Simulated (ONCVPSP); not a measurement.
## Reading a pseudo-wave (actinium (Ac))

Columns: radius, all-electron u(r) and pseudo u(r) of the 6p shell (level -22.87 eV) of actinium in the configuration [Xe] 4f14 5d10 6s2 6p6 6d1 7s1.5; PBE, scalar-relativistic, ONCV scheme, ONCVPSP 4.0.1.

```
r (bohr)  all-electron  pseudo
   0.165       -0.0579  0.0190
   0.330        0.2385  0.0739
   0.495       -0.2545  0.1590
   0.660       -0.4428  0.2657
   0.825       -0.2522  0.3831
   0.990        0.0821  0.4999
   1.155        0.3975  0.6055
   1.320        0.6301  0.6910
   1.485        0.7715  0.7506
   1.650        0.8353  0.7812
   1.815        0.8410  0.7836
   1.980        0.8074  0.7607
   2.145        0.7496  0.7176
   2.310        0.6794  0.6603
   2.475        0.6046  0.5949
   2.640        0.5308  0.5266
   2.805        0.4610  0.4596
   2.970        0.3970  0.3967
   3.135        0.3396  0.3396
   3.300        0.2890  0.2889
   3.465        0.2448  0.2448
   3.630        0.2066  0.2066
   3.795        0.1738  0.1738
   3.960        0.1458  0.1458
   4.125        0.1220  0.1220
   4.290        0.1018  0.1018
```

(1) How many radial nodes do the two functions have?

(2) At about which radius was the pseudo-wave matched?

(3) Is the pseudo-wave norm-conserving?

Answers

(1) The all-electron 6p function has n − l − 1 = 4 (the table is too coarse to show those close to the nucleus); the pseudo-wave has 0, since the states of the same l below it are removed with the core.

(2) 3.30 bohr. The columns agree to 0.0005 from 2.97 bohr on; several derivatives are matched, so the curves merge somewhat inside the radius.

(3) Yes: the ONCV scheme keeps the norm inside the radius equal to the all-electron one, which fixes the energy derivative of the logarithmic derivative at the level.

Time and hardware: the ONCVPSP run behind this took 6.3 s (wall time) on one thread (processor not recorded).
